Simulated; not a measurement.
The meitnerium ion Mt4+, [Rn] 5f14 6d5. Method: non-relativistic Kohn-Sham, LDA (Slater exchange, Perdew-Wang correlation), spin-polarised, spherical densities, point nucleus; computed with a radial shooting solver on a logarithmic mesh with Libxc functionals. Every spin shell is full or empty, so the densities are truly spherical. Functionals are evaluated on that one density, not self-consistently. Rank these exchange functionals by their error against the exact value of the orbitals, and give that value: LDA, PBE, PBEsol, RPBE, PW86, G96, EV93, SCAN.

Answer. Exact: -568.613 hartree. From best to worst, with 100 (|E| - |E exact|)/|E exact| (equal figures are ties): SCAN -0.05, RPBE -0.26, PBE -0.35, G96 +0.46, PW86 -0.51, EV93 -0.60, PBEsol -1.61, LDA -3.32.

The calculation behind this took 0.7 s (wall time) on one thread (processor not recorded).
